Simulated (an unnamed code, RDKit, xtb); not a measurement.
System: C$_{3}$H$_{6}$O, charge 0, multiplicity 1. SMILES: CCC=O

Atoms: C1, C2, C3, O4, H5, H6, H7, H8, H9, H10. Bonds: C1-C2, C1-H5, C1-H6, C1-H7, C2-C3, C2-H8, C2-H9, C3-O4, C3-H10.

Optimised bond lengths (Å) and angles (degrees) at several levels: MMFF94 with RDKit; UFF with RDKit; GFN1-xTB with xtb; GFN2-xTB with xtb; B3LYP-D3(BJ)/def2-TZVP with the unnamed code.

```
coordinate  MMFF94    UFF  GFN1-xTB  GFN2-xTB  B3LYP-D3(BJ)/def2-TZVP
----------  ------  -----  --------  --------  ----------------------
C1-C2        1.516  1.528     1.526     1.522                   1.521
C1-H5        1.095  1.111     1.090     1.087                   1.090
C2-C3        1.509  1.505     1.507     1.501                   1.505
C2-H8        1.095  1.111     1.095     1.094                   1.097
C3-O4        1.226  1.222     1.198     1.197                   1.204
C3-H10       1.104  1.085     1.112     1.110                   1.112
C2-C1-H5     111.0  110.3     110.0     110.1                   110.9
C2-C1-H7     110.4  109.5     110.5     110.7                   110.7
H5-C1-H6     107.8  109.5     108.3     108.0                   107.3
H5-C1-H7     108.2  108.6     109.0     108.9                   108.5
C1-C2-C3     112.7  113.2     111.7     112.8                   114.5
```
